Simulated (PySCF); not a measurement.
# Electronic structure of Sg⁹¹⁺ (seaborgium, charge +91) at the UHF level

Configuration: [Ne] 3s2 3p3, high-spin 4S determinant. All numbers are calculated (PySCF 2.14, scalar relativity by spin-free X2C-1e, in an uncontracted even-tempered set (16 s from 38 bohr⁻², ratio 2.5; 13 p from 49 bohr⁻², ratio 2.5; 4 d from 180 bohr⁻², ratio 2.7; 4 f from 280 bohr⁻², ratio 2.7)).

- Total energy: -28379.313327 hartree
- One-electron energy: -30109.2740 hartree
- Hartree (Coulomb) energy: 2016.4452 hartree
- Exchange energy: -286.4846 hartree
- ⟨S²⟩: 3.7500
- ⟨L²⟩: 0.000
- Sum of ⟨r⟩: 0.9338 bohr
- Sum of ⟨r²⟩: 0.09415 bohr²

```tsv
shell	electrons	mean orbital energy (hartree)	rms radius, mean of both spins (bohr)
1s α	1	-6449.33419	0.0120
1s β	1	-6447.91032	0.0120
2s α	1	-1552.18117	0.0486
2s β	1	-1551.26331	0.0486
2p α	3	-1297.75554	0.0478
2p β	3	-1295.96835	0.0478
3s α	1	-618.51555	0.119
3s β	1	-613.47666	0.119
3p α	3	-545.16660	0.125
```

Spin-orbit coupling, which splits the p, d and f shells strongly at this Z, is absent. Spin-orbit coupling is strong in this species (close to jj coupling), so the high-spin LS determinant is a model state, not a physical level.

Densities and radii are taken from the X2C orbitals without a picture-change correction, which distorts them close to the nucleus.

Spin-orbit constants ζ (cm⁻¹) from the X2C one-electron operator on these orbitals: bare nucleus, nucleus screened by l(l+1)(2l+1)/3 electrons, and screened by the Breit-Pauli mean field of the electrons.

```json
{"shell": "2p", "bare": "36200000", "screened nucleus": "35520000", "mean field": "35400000"}
{"shell": "3p", "bare": "10040000", "screened nucleus": "9855000", "mean field": "9837000"}
```
